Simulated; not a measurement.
Caution: the restricted solution is unstable towards spin-unrestricted or complex orbitals, so a lower solution exists and this singlet may not be the ground state.  By single points with CAM-B3LYP-D3(BJ)/def2-SVP this is an excited spin state. Its broken-symmetry solution at this geometry lies 0.31 eV above the relaxed state of multiplicity 3.

Z-matrix (Å, degrees):
```
C
C 1 1.5055
H 2 1.1220 1 109.42
C 1 1.5055 2 116.68 3 59.89
H 4 1.1220 1 109.42 2 -59.89
C 4 1.5356 5 108.70 1 -117.56
H 6 1.1118 4 110.59 5 -58.11
C 2 1.5356 3 108.70 1 117.56
H 8 1.1118 2 110.59 3 58.11
C 8 1.5356 9 110.59 2 -116.60
H 10 1.1220 8 108.70 9 -58.11
C 10 1.5055 11 109.42 8 117.56
C 12 1.5055 10 116.68 11 -59.89
H 13 1.1220 12 109.42 10 59.89
C 8 1.5454 9 110.01 10 -121.70
H 15 1.1110 8 109.60 9 58.41
H 15 1.1110 16 106.73 8 118.62
C 2 1.5464 3 108.29 1 -119.03
H 18 1.1121 2 108.10 3 -63.96
C 18 1.5261 19 109.92 2 -122.93
H 20 1.1116 18 110.76 19 63.95
H 20 1.1118 21 107.24 18 120.12
C 20 1.5265 21 109.93 22 120.56
H 23 1.1119 20 109.77 21 -52.79
C 23 1.5326 24 107.68 20 -118.89
H 25 1.1223 23 105.81 24 58.73
C 25 1.5326 26 105.81 1 -122.33
H 27 1.1119 25 107.68 26 -58.73
C 27 1.5265 28 109.77 25 -118.89
H 29 1.1116 27 109.93 28 52.79
H 29 1.1118 30 107.24 27 120.56
C 29 1.5261 30 110.76 31 120.12
H 32 1.1121 29 109.92 30 -63.95
C 32 1.5374 33 107.65 4 -118.58
H 34 1.1249 32 105.92 33 -54.06
C 34 1.5348 35 102.73 32 122.56
C 36 1.4907 34 115.44 35 -72.59
H 37 1.1259 36 109.63 34 74.26
C 36 1.4907 37 119.00 38 -69.61
H 39 1.1259 36 109.63 37 69.61
C 18 1.5374 19 107.65 2 118.58
H 41 1.1249 18 105.92 19 54.06
C 41 1.5348 42 102.73 18 -122.56
C 43 1.4907 41 115.44 42 -72.58
H 44 1.1259 43 109.63 41 74.26
C 43 1.4907 44 119.00 45 -69.61
H 46 1.1259 43 109.63 44 69.61
C 41 1.5374 42 105.92 43 -122.56
H 48 1.1121 41 107.65 42 -54.06
C 48 1.5261 49 109.92 41 -118.49
H 50 1.1116 48 110.76 49 -63.95
H 50 1.1118 51 107.24 48 -120.12
C 50 1.5265 51 109.93 52 -120.56
H 53 1.1119 50 109.77 51 52.79
C 53 1.5326 54 107.68 44 -117.59
H 55 1.1223 53 105.81 54 -58.73
C 55 1.5326 56 105.81 12 122.33
H 57 1.1119 55 107.68 56 58.73
C 57 1.5265 58 109.77 55 118.89
H 59 1.1116 57 109.93 58 -52.79
H 59 1.1118 60 107.24 57 -120.56
C 59 1.5261 60 110.76 61 -120.12
H 62 1.1121 59 109.92 60 63.95
C 37 1.5453 38 106.79 36 -120.00
H 64 1.1122 37 108.95 38 -52.76
C 64 1.5389 65 109.72 37 -120.34
H 66 1.1108 64 109.88 65 58.61
H 66 1.1108 67 106.79 64 119.13
C 66 1.5389 67 109.88 68 119.13
H 69 1.1122 66 109.72 67 -58.61
```
Charge 0, spin multiplicity 1.

Task: Estimate the dipole moment, LUMO, <S²> of the broken-symmetry singlet, total energy and HOMO that the program with CAM-B3LYP-D3(BJ)/def2-SVP // PBE-D3(BJ)/def2-SVP returns for this input.

Result: 
For the restricted solution, the dipole moment is 0.07 D, the LUMO is -0.49 eV, the total energy is -1315.6131 Ha and the HOMO comes out as -4.51 eV. The <S²> of the broken-symmetry singlet, which lies lower at -1315.6441 Ha, comes out as 1.12.
